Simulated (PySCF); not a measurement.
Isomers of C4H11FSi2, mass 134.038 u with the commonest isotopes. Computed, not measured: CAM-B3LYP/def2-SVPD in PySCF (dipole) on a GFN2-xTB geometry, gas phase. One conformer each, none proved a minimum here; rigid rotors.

Problem. Order these by radius of gyration √(Σ m r²/M), largest first.
A. `[F:1][CH2:2]/[CH:3]=[CH:4]/[SiH2:5][CH2:6][SiH3:7]` with F1–C2–C3–C4 0°, C3–C4–Si5–C6 20°, C4–Si5–C6–Si7 65°
B. `[F:1][Si@@H:2]1[CH2:3][CH2:4][C@@H:5]1[CH2:6][SiH3:7]` with C4–C5–C6–Si7 180°
C. `[CH3:1][C@@H:2]1[SiH2:3][CH2:4][Si@H:5]1[CH2:6][F:7]` with C4–Si5–C6–F7 -70°

Solution. A (2.484 Å), C (2.137 Å), B (2.092 Å).

Problem. Order these by out-of-plane moment Σ m c² = (Ia + Ib − Ic)/2, smallest first.
A. `[F:1][CH2:2]/[CH:3]=[CH:4]/[SiH2:5][CH2:6][SiH3:7]` with F1–C2–C3–C4 0°, C3–C4–Si5–C6 20°, C4–Si5–C6–Si7 65°
B. `[F:1][Si@@H:2]1[CH2:3][CH2:4][C@@H:5]1[CH2:6][SiH3:7]` with C4–C5–C6–Si7 180°
C. `[CH3:1][C@@H:2]1[SiH2:3][CH2:4][Si@H:5]1[CH2:6][F:7]` with C4–Si5–C6–F7 -70°

Solution. A (32.40 u·Å²), B (35.39 u·Å²), C (39.03 u·Å²).

Problem. Order these by rotational constant B, largest first.
A. `[F:1][Si@@H:2]1[CH2:3][CH2:4][C@@H:5]1[CH2:6][SiH3:7]` with C4–C5–C6–Si7 180°
B. `[F:1][CH2:2]/[CH:3]=[CH:4]/[SiH2:5][CH2:6][SiH3:7]` with F1–C2–C3–C4 0°, C3–C4–Si5–C6 20°, C4–Si5–C6–Si7 65°
C. `[CH3:1][C@@H:2]1[SiH2:3][CH2:4][Si@H:5]1[CH2:6][F:7]` with C4–Si5–C6–F7 -70°

Solution. A (1165 MHz), C (1071 MHz), B (754.3 MHz).

| SMILES | point group | Ia (u·Å²) | Ib (u·Å²) | Ic (u·Å²) | κ | μa (D) | μb (D) | μc (D) |
| --- | --- | --- | --- | --- | --- | --- | --- | --- |
| F[Si@@H]1CC[C@@H]1C[SiH3] | C1 | 188.31 | 433.74 | 551.27 | -0.72 | 0.70 | 1.65 | 0.80 |
| FC/C=C/[SiH2]C[SiH3] | C1 | 189.44 | 670.04 | 794.69 | -0.88 | 0.84 | 0.83 | 1.66 |
| C[C@@H]1[SiH2]C[Si@H]1CF | C1 | 179.30 | 471.90 | 573.13 | -0.80 | 1.51 | 0.75 | 0.72 |

Cost: 3 timed runs behind this (TDDFT CAM-B3LYP/def2-SVPD; inputs of 18 atoms) needed 63 s to 2 min of wall time each, on one thread of Arm Neoverse N1 or Arm Neoverse V1. The hosts were shared with other jobs.
